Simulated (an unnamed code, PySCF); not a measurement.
C3H6OSi, SMILES C1=C[SiH2]CO1. Atoms are numbered in the order given.

```xyz
11

C     -0.7159    -1.2574     0.0000
C     -1.3448    -0.0649     0.0000
Si    -0.0430     1.2447     0.0000
C      1.3107    -0.1184     0.0000
O      0.6185    -1.3759     0.0000
H     -1.2045    -2.2380     0.0000
H     -2.4333    -0.0140     0.0000
H      0.0173     2.1311     1.2044
H      0.0173     2.1311    -1.2044
H      1.9616    -0.0922     0.8882
H      1.9616    -0.0922    -0.8882
```
Charge 0, spin multiplicity 1.

The structure is a stationary point at PBE0-D3(BJ)/def2-SVP. The structure was generated by enumeration, and PubChem lists no compound with its InChIKey, so it may never have been made. Other conformers were not sampled.

Two levels are set side by side: PBE-D3(BJ)/def2-SVP (unnamed code) and PBE0-D3(BJ)/def2-SVP (unnamed code). Each level has its own optimised geometry; the coordinates shown are those of the second. Frequencies come from the Hessian of PySCF at each geometry. Differences are taken from unrounded values.

```tsv
quantity	PBE0-D3(BJ)
mean bond length (Å)	1.388
bond C1–C2 (Å)	1.348
bond C1–O5 (Å)	1.340
bond C2–Si3 (Å)	1.847
bond Si3–C4 (Å)	1.921
bond C4–O5 (Å)	1.435
bond C1–H6 (Å)	1.096
bond C2–H7 (Å)	1.090
bond Si3–H8 (Å)	1.497
bond Si3–H9 (Å)	1.497
bond C4–H10 (Å)	1.101
bond C4–H11 (Å)	1.101
highest harmonic wavenumber (cm⁻¹)	3263
mean harmonic wavenumber (cm⁻¹)	1335
zero-point energy (kcal/mol)	51.53
```

Task: What does PBE-D3(BJ) give, and how far is it from PBE0-D3(BJ)? (An estimate is asked for; the answer gives what the named calculation found.)

Result: 
```
quantity                            PBE-D3(BJ)  PBE-D3(BJ) minus PBE0-D3(BJ)
----------------------------------  ----------  ----------------------------
mean bond length (Å)                     1.399                         0.011
bond C1–C2 (Å)                           1.360                         0.012
bond C1–O5 (Å)                           1.353                         0.013
bond C2–Si3 (Å)                          1.856                         0.009
bond Si3–C4 (Å)                          1.934                         0.013
bond C4–O5 (Å)                           1.454                         0.019
bond C1–H6 (Å)                           1.104                         0.008
bond C2–H7 (Å)                           1.097                         0.008
bond Si3–H8 (Å)                          1.508                         0.011
bond Si3–H9 (Å)                          1.508                         0.011
bond C4–H10 (Å)                          1.110                         0.008
bond C4–H11 (Å)                          1.110                         0.008
highest harmonic wavenumber (cm⁻¹)        3174                           -89
mean harmonic wavenumber (cm⁻¹)           1286                           -49
zero-point energy (kcal/mol)             49.65                         -1.88
```

Exact exchange shortens and stiffens bonds; PBE has none. Differences between two approximate levels are no errors against the true value.
